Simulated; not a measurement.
Ligand-field states of [V(NH3)4(mal)]+ (C3H14N4O4V⁺) at its PBE-D4/def2-SVP geometry (relaxed as a triplet).

```xyz
26

V     0.4361   -0.2071    0.1389
N    -0.1164    0.2453   -1.9418
H     0.5303    0.0341   -2.7154
H    -0.3389    1.2548   -2.0252
H    -1.0032   -0.2410   -2.1720
N     0.8611   -0.6051    2.2364
H     0.0815   -1.1959    2.5670
H     0.7350    0.3002    2.7165
H     1.7285   -1.0207    2.6045
O    -1.2643   -0.9573    0.4637
C    -2.3267   -0.3261   -0.0832
O    -2.9611   -0.7887   -1.0123
C    -2.5510    1.0758    0.4976
C    -1.3298    1.9372    0.1491
O    -1.3541    2.8706   -0.6300
O    -0.1878    1.4796    0.7085
H    -2.6484    1.0060    1.6002
H    -3.4574    1.5209    0.0536
N     2.4159    0.7385   -0.1923
H     2.8171    0.7393   -1.1419
H     3.1934    0.4844    0.4348
H     2.1912    1.7257    0.0172
N     1.1075   -2.2266   -0.4918
H     0.2111   -2.7415   -0.4725
H     1.7441   -2.7442    0.1320
H     1.4863   -2.3579   -1.4415
```

CASSCF(2,5) on the V 3d shell in def2-SVP, averaged with equal weights over 10 triplets and 15 singlets, then SC-NEVPT2; no spin–orbit coupling. The space holds no ligand orbitals and no second d shell, so covalent complexes are described poorly.

Task: Estimate the states' energies above the lowest.

Result: 
| state | CASSCF (cm⁻¹) | NEVPT2 (cm⁻¹) |
| --- | --- | --- |
| triplet 1 | 0 | 0 |
| triplet 2 | 2266 | 2943 |
| triplet 3 | 2895 | 3814 |
| triplet 4 | 15729 | 18189 |
| triplet 5 | 17008 | 19442 |
| triplet 6 | 17462 | 20237 |
| triplet 7 | 27759 | 27470 |
| triplet 8 | 28181 | 28008 |
| triplet 9 | 33525 | 34715 |
| triplet 10 | 34102 | 38108 |
| singlet 1 | 13284 | 11678 |
| singlet 2 | 13601 | 11889 |
| singlet 3 | 15919 | 14931 |
| singlet 4 | 16404 | 15633 |
| singlet 5 | 16934 | 15905 |
| singlet 6 | 29937 | 29883 |
| singlet 7 | 30330 | 29082 |
| singlet 8 | 30499 | 30921 |
| singlet 9 | 31881 | 32906 |
| singlet 10 | 34747 | 35331 |
| singlet 11 | 35071 | 35777 |
| singlet 12 | 39606 | 40916 |
| singlet 13 | 47889 | 49986 |
| singlet 14 | 48945 | 51482 |
| singlet 15 | 69184 | 67635 |
The lowest NEVPT2 state is a triplet. It took 3.5 min on 2 threads of AMD EPYC 7R13 on a shared host and a share (18 GiB) of an NVIDIA H100 80GB HBM3, peak host memory 2.1 GiB.
